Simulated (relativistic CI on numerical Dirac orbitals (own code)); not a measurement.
Hyperfine structure of Th64+, mass number 229

Calculated at this level of theory: Dirac-Coulomb-Breit CI, KLI orbitals optimised for each configuration, a model potential for QED, unscaled Slater integrals (own radial code, finite nucleus).

Configurations in the expansion (outside the closed core [Ne]): 3s²3p⁶3d⁸, 3s²3p⁵3d⁹, 3s²3p⁴3d¹⁰, 3s3p⁶3d⁹, 3p⁶3d¹⁰, 3s3p⁵3d¹⁰, 3s²3p⁶3d⁷4s, 3s²3p⁶3d⁷4p, 3s²3p⁴3d⁹4s, 3s²3p⁶3d⁷4d, 3s²3p⁴3d⁹4p, 3s²3p⁵3d⁸4s, 3s²3p⁶3d⁷4f, 3s²3p⁴3d⁹4d, 3s²3p⁵3d⁸4p, 3s3p⁵3d⁹4s. Levels of other configurations are missing.

Nuclear spin I = 5/2, μ = 0.46 μN, Q = 3.11 b (tables of Stone and Pyykkö). The electronic factors are computed for point nuclear moments, without core polarisation or the Bohr-Weisskopf and QED corrections.

```csv
Level,E (Ry),A (MHz),B (MHz)
3s²3p⁶3d⁸ ³F4,0.0000,14210,-371000
3s²3p⁶3d⁸ ³F3,12.4681,21250,-164000
3s²3p⁶3d⁸ ³P2,13.3918,16420,163000
3s²3p⁶3d⁸ ¹G4,13.8221,23350,-987000
3s²3p⁶3d⁸ ³P1,13.9305,-3628,-186000
3s²3p⁶3d⁸ ³F2,25.6137,37990,15000
3s²3p⁵3d⁹ ³F°4,47.3120,35990,-3.04e+06
3s²3p⁵3d⁹ ¹D°2,48.2668,19940,1.68e+06
```

Levels with J = 0, under 50 % of one LS term, or S terms without an open s electron are left out. Small factors come from cancelling terms and can be off by tens of per cent or more.

At this charge energies of transitions that change n are usually good to better than 1 %, and those within a shell (Δn = 0) to a few per cent.

Q: Give the hyperfine levels of 3s²3p⁶3d⁸ ³F4 relative to its centre of gravity.

A: With K = F(F + 1) − I(I + 1) − J(J + 1), E = AK/2 + B[¾K(K + 1) − I(I + 1)J(J + 1)]/[2I(2I − 1)J(2J − 1)]: F = 3/2: -359900, F = 5/2: -215000, F = 7/2: -53880, F = 9/2: 81670, F = 11/2: 137900, F = 13/2: 49220 MHz.

LS names give the leading component of a level, which can be under half, so a name can repeat, a term be missing and a line seem to break the LS rules.

The calculation behind this took 1.6 s of wall time on one thread (processor not recorded).
